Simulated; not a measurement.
Input (B2PLYP/def2-TZVPD):

Input:
```yaml
crystal:
  periodic: [false, false, false]
  atoms:
    - {symbol: Ga, position_ang: [-0.00000000, -0.00000000, -0.05278277]}
    - {symbol: H, position_ang: [0.00000000, 0.00000000, 1.63626580]}
basis:
  gaussian:
    orbitals: def2-TZVPD
hamiltonian:
  xc: {name: B2PLYP}
magnetization: {spin_polarized: true, initial_magnetization: 2}
correlation: {electrons: outside_noble_gas}
```

End of the output:

```
integrals: 0.02 GiB planned
419 factors; integrals over basis functions are off by at most 1.4e-3 eV
mean field: 0.19 GiB planned
mean field evaluation 1: about -52379.0847 eV, gradient 7.6e0 eV
mean field evaluation 2: about -52379.0875 eV, gradient 7.6e0 eV
mean field evaluation 4: about -52379.3813 eV, gradient 1.1e0 eV
mean field evaluation 8: about -52379.3937 eV, gradient 3.4e-2 eV
mean field evaluation 16: about -52379.3937 eV, gradient 1.5e-5 eV
mean field -52379.39372336 eV, -1924.9072153053 hartree, gradient 2.0e-6 eV, S^2 2.013476; 0 other end points of the search recorded, 0 dependent functions left out
14 core orbitals not correlated
reference -52379.39382979 eV, -1924.9072192163 hartree; 3, 1 occupied and 46, 48 virtual orbitals, 419 factors
second order -1.46742604 eV of doubles, -0.00000000 eV of singles
Total energy: -52379.79003482 eV, -1924.9217794826 hartree
```

This state (charge 0, triplet) is run at the relaxed geometry of the species with charge 0 and multiplicity 1, and is a spin state other than that species' own.
